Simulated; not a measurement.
Cost and result up the ladder for the cluster BC7 (8 atoms). Total charge 0; doublet. Geometry: PBE-D4/def2-SVP.

| atom | x (Å) | y (Å) | z (Å) |
| --- | --- | --- | --- |
| B1 | 1.365 | 0.436 | 1.496 |
| C2 | -0.032 | 1.404 | -0.361 |
| C3 | 0.993 | -0.925 | 1.104 |
| C4 | 0.015 | -1.391 | 0.411 |
| C5 | -1.608 | -0.482 | -1.646 |
| C6 | 0.954 | 1.392 | 0.465 |
| C7 | -0.854 | 0.481 | -0.927 |
| C8 | -0.831 | -0.915 | -0.542 |

The program on 4 threads of Arm Neoverse V2 on a shared host. Times are rough, and most runs start from the orbitals of an earlier one. PBE0-D4/def2-TZVP serves as the yardstick here, not as an exact answer. Binding counts from free atoms at the same level (B doublet, C triplet; other spins of the atoms weren't run), without zero-point energy or a counterpoise term.

Another isomer (doublet) lies 1.29 eV lower at PBE0-D4/def2-TZVP; other spin states weren't run for this one.

Run but left out: HF/def2-TZVP, CCSD(T)/def2-SVP (⟨S²⟩ 1.90, where a pure state has 0.75).

```
                         level  functions  wall time
         LDA (SPW92)/def2-TZVP        248      2.3 s
PBE-D4/def2-TZVP (with forces)        248        5 s
           r2SCAN-D4/def2-TZVP        248      9.5 s
             PBE0-D4/def2-TZVP        248       10 s
```

**Question.** Estimate what each level gives for the binding energy per atom (eV).

**Answer.** 
| level | binding energy per atom (eV) | difference from PBE0-D4/def2-TZVP (eV) |
| --- | --- | --- |
| LDA (SPW92)/def2-TZVP | 6.73 | 1.05 |
| PBE-D4/def2-TZVP (with forces) | 5.98 | 0.30 |
| r2SCAN-D4/def2-TZVP | 5.64 | -0.03 |
| PBE0-D4/def2-TZVP | 5.67 | 0.00 |
